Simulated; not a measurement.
Reaction (formal exchange of groups at a B–S bond): `BSC=C` + `F[SiH](Cl)O[SiH3]` → `B[Si](F)(Cl)O[SiH3]` + `C=CS`

Isolated molecules relaxed with PBE0-D4/def2-TZVP; ΔE leaves out vibrations. CCSD(T)/CBS adds triple-zeta CCSD(T) − MP2 to the extrapolated MP2 energy (def2 sets, frozen cores). This one scheme is used for every species. Functionals use def2-TZVPP. B3LYP here is the variant with VWN-RPA as its local correlation; programs differ in this. One conformer a species, not always the lowest.

`BSC=C`:

Z-matrix (Å, degrees):
```
B
S 1 1.756
H 1 1.193 2 120.8
H 1 1.191 2 116.0 3 180.0
C 2 1.756 1 104.8 3 0.0
C 5 1.325 2 122.4 1 -179.7
H 5 1.085 2 115.3 1 0.4
H 6 1.084 5 122.0 2 0.0
H 6 1.083 5 120.5 2 -180.0
```

`F[SiH](Cl)O[SiH3]`:

```xyz
9

F     0.178    0.172    2.508
Si   -0.681   -0.432    1.323
Cl   -0.156   -2.389    1.131
O    -0.367    0.369   -0.030
Si    0.581    0.596   -1.359
H    -2.102   -0.322    1.668
H    -0.149    1.504   -2.273
H     1.867    1.209   -0.948
H     0.830   -0.708   -2.020
```

`B[Si](F)(Cl)O[SiH3]`:

Cartesian coordinates in Å:
```
B 2.451 -0.313 -0.479
Si 0.487 -0.240 -0.824
F -0.057 -1.456 -1.694
Cl 0.255 1.449 -1.976
O -0.425 -0.134 0.499
Si -1.885 0.242 1.162
H 2.917 0.299 0.433
H 3.184 -0.894 -1.218
H -2.405 -0.960 1.857
H -1.689 1.342 2.136
H -2.833 0.666 0.103
```

`C=CS`:

Cartesian coordinates in Å:
```
C 0.733 0.116 -0.867
C 0.006 0.141 0.242
S -1.409 -0.858 0.497
H 0.496 -0.536 -1.701
H 1.596 0.761 -0.967
H 0.263 0.803 1.061
H -1.685 -0.427 1.735
```

Q: Is it downhill or uphill in electronic energy at CCSD(T)/CBS, and by how much? (Estimate.)

A: the program gave: Uphill: ΔE = +32.1 kcal/mol.

Q: What do these levels give: PBE-D4, r2SCAN-D4, PBE0-D4, B3LYP-D4, PBE, PBE0, B3LYP, SCS-MP2/def2-TZVPP, CCSD(T)/def2-TZVPP, HF/CBS(def2), MP2/CBS(def2), CCSD/CBS(def2)? (Best estimate.)

A: the program gave: PBE-D4 31.7, r2SCAN-D4 32.7, PBE0-D4 31.5, B3LYP-D4 31.3, PBE 31.9, PBE0 31.8, B3LYP 31.6, SCS-MP2/def2-TZVPP 32.8, CCSD(T)/def2-TZVPP 32.1, HF/CBS(def2) 30.0, MP2/CBS(def2) 34.2, CCSD/CBS(def2) 31.2 kcal/mol.

Largest T1 diagnostic among the species: 0.014.

In def2-TZVPP, CCSD(T) changes the Hartree–Fock value by +2.1 kcal/mol (the triples alone add +0.9 kcal/mol) and MP2 changes it by +4.2 kcal/mol.

Wall-clock times of runs on species here (7 to 11 atoms): PBE-D4/def2-TZVPP single point (4 runs), 0.7 to 3.7 s each; PBE0-D4/def2-TZVPP single point (4 runs), 0.75 to 5.5 s each; B3LYP-D4/def2-TZVPP single point (4 runs), 0.9 to 8.5 s each; PBE0-D4/def2-TZVP relaxation (4 runs), 4.5 s to 2.4 min each; CCSD(T)/def2-TZVPP single point (4 runs), 6 s to 5.9 min each; PBE0-D4/def2-TZVP vibrational analysis (3 runs), 20 s to 1.8 min each. They ran on 2 to 4 threads of various AMD EPYC, Arm Neoverse and Intel Xeon processors. The hosts were shared, so the times are rough. The program was a development build.
